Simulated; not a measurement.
Species: Am+. Configuration: [Rn] 5f5 7s1 7p2 (not the ground configuration).

Calculated with a radial shooting solver on a logarithmic mesh with Libxc functionals: scalar-relativistic Kohn-Sham, BLYP, spin-polarised, spherical densities, finite nucleus; open shells are filled with parallel spins first (spin-orbit coupling, left out, can overturn this in heavy ions); Fermi nuclear charge, rms radius 5.9048 fm.

Energy parts (eV):
total: -826320.07
kinetic: 983932.74
electron-nucleus: -2100949.34
Hartree: 304320.79
exchange-correlation: -13624.27

Orbitals (lengths in bohr, moments of r in powers of bohr; r(90%) holds 90 % of the orbital's charge):
orbital,occ.,eigenvalue (eV),<r^2>,r(90%)
1s up,1,-125430.8,0.0002390,0.0242
1s down,1,-125430.7,0.0002390,0.0242
2s up,1,-23763.81,0.003553,0.0854
2s down,1,-23763.78,0.003553,0.0854
2p up,3,-19533.29,0.003231,0.0840
2p down,3,-19533.25,0.003231,0.0840
3s up,1,-6078.240,0.02276,0.207
3s down,1,-6077.626,0.02276,0.207
3p up,3,-4912.386,0.02471,0.218
3p down,3,-4911.743,0.02471,0.218
3d up,5,-3946.713,0.02063,0.206
3d down,5,-3946.207,0.02063,0.206
4s up,1,-1592.811,0.1043,0.435
4s down,1,-1592.397,0.1043,0.435
4p up,3,-1212.219,0.1227,0.474
4p down,3,-1211.868,0.1227,0.474
4d up,5,-845.3367,0.1334,0.503
4d down,5,-844.9480,0.1333,0.503
4f up,7,-462.9093,0.1300,0.515
4f down,7,-462.3052,0.1299,0.515
5s up,1,-375.0727,0.4383,0.883
5s down,1,-373.0892,0.4365,0.881
5p up,3,-255.4473,0.5592,1.00
5p down,3,-252.8870,0.5564,1.00
5d up,5,-133.6209,0.7641,1.19
5d down,5,-130.5448,0.7608,1.19
6s up,1,-70.2326,2.032,1.91
6s down,1,-67.3326,2.064,1.93
6p up,3,-40.1861,3.040,2.36
6p down,3,-37.9982,3.111,2.39
5f up,5,-22.7636,1.710,1.88
5f down,0,-19.6632,1.782,1.93
7s up,1,-13.6476,11.76,4.62
7s down,0,-12.0563,11.70,4.62
7p up,2,-8.0618,19.39,5.94

The highest occupied level is 7p up at -8.062 eV. The configuration is held as typed, so some empty levels lie below it. The spin density at the nucleus is 293.8 e/bohr^3 (1s 0.4, 2s -1.7, 3s -15.4, 4s 15.2, 5s -61.8, 6s 49.7, 7s 307.4). The density falls to 0.001 e/bohr^3 at r = 5.40 bohr. Spin moment in Bohr magnetons: 8. The electron density at the nucleus is 8.757e+06 e/bohr^3 (large components only).

Time and hardware: the run behind this took 0.46 s on one thread (processor not recorded).
